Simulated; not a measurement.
Dispersion coefficients C6 (hartree bohr^6) between ground-configuration atoms and ions, from the Casimir-Polder integral (3/pi) of alpha_A(iw) alpha_B(iw). Method: scalar-relativistic Kohn-Sham, exchange-only LDA, spin-polarised, spherical densities, finite nucleus; open shells are filled with parallel spins first (spin-orbit coupling, left out, can overturn this in heavy ions); Fermi nuclear charge, rms radius of each element as measured or else 0.836 A^(1/3) + 0.57 fm; computed with a radial shooting solver on a logarithmic mesh with Libxc functionals. Response by self-consistent Sternheimer equations with the Hartree and adiabatic exchange-only LDA kernel, the relativistic mass of each level held fixed and spin-orbit coupling left out. For heavy and open-shell atoms this level of theory can miss by tens of per cent.

\begin{tabular}{lrrrrrr}
C6 & Sm+ & Er+ & Cl+ & Se3+ & Sc+ & Cu \\ \hline
Sm+ & 727.9 &  &  &  &  &  \\
Er+ & 606.2 & 506.2 &  &  &  &  \\
Cl+ & 150.3 & 128.5 & 44.00 &  &  &  \\
Se3+ & 106.6 & 91.28 & 31.47 & 22.66 &  &  \\
Sc+ & 521.3 & 434.4 & 107.0 & 75.62 & 374.5 &  \\
Cu & 459.1 & 384.6 & 100.4 & 71.20 & 329.9 & 293.8 \\
\end{tabular}

Static polarisabilities (bohr^3): Sm+ ([Xe] 4f6 6s1) 80.92, Er+ ([Xe] 4f12 6s1) 63.33, Cl+ ([Ne] 3s2 3p4) 9.165, Se3+ ([Ar] 3d10 4s2 4p1) 6.403, Sc+ ([Ar] 3d1 4s1) 55.76, Cu ([Ar] 3d10 4s1) 44.51. The combination rule 2 Ca Cb / ((alpha_b/alpha_a) Ca + (alpha_a/alpha_b) Cb) gives 457.7 for Sm+-Cu, against 459.1 from the integral.

Timing: 6 timed runs behind this took 0.44 to 1.5 s of wall time each (median 0.72 s), on one thread (processor not recorded).
